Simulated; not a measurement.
The numbers below are computed, except where a source is named.
Species: Cm0.75+. Configuration: [Rn] 5f7 6d0.25 7s2 (fractional occupations, a model configuration). Code: a radial shooting solver on a logarithmic mesh with Libxc functionals. Model: Dirac Kohn-Sham, LDA (Slater exchange, Perdew-Wang correlation), spin-unpolarised, spherical densities, finite nucleus; open shells are shared between the two j in proportion to 2j + 1; Fermi nuclear charge, rms radius 5.8153 fm.

Unscreened Slater integrals over Kohn-Sham orbitals (eV). Large and small components are both included.

integral,value
"F0(6d5/2,6d5/2)",8.5636
"F2(6d5/2,6d5/2)",4.4258
"F4(6d5/2,6d5/2)",2.8993
"F0(6d5/2,6d3/2)",8.8092
"F2(6d5/2,6d3/2)",4.5461
"G2(6d5/2,6d3/2)",4.5343
"G4(6d5/2,6d3/2)",2.9737
"F0(6d5/2,7s1/2)",7.5352
"G2(6d5/2,7s1/2)",3.1089
"F0(6d5/2,5f7/2)",10.799
"F2(6d5/2,5f7/2)",3.2979
"F4(6d5/2,5f7/2)",1.7120
"G1(6d5/2,5f7/2)",1.9092
"G3(6d5/2,5f7/2)",1.3977
"G5(6d5/2,5f7/2)",1.0427
"F0(6d3/2,6d3/2)",9.0800
"F2(6d3/2,6d3/2)",4.7013
"F0(6d3/2,7s1/2)",7.6792
"G2(6d3/2,7s1/2)",2.9244
"F0(6d3/2,5f7/2)",11.357
"F2(6d3/2,5f7/2)",3.6661
"G3(6d3/2,5f7/2)",1.6404
"G5(6d3/2,5f7/2)",1.2186
"F0(7s1/2,7s1/2)",6.9439
"F0(7s1/2,5f7/2)",8.7446
"G3(7s1/2,5f7/2)",0.55003
"F0(5f7/2,5f7/2)",20.016
"F2(5f7/2,5f7/2)",9.8128
"F4(5f7/2,5f7/2)",6.3635
"F6(5f7/2,5f7/2)",4.6564

Run time: the calculation behind this took 0.23 s (wall time) on one thread (processor not recorded).
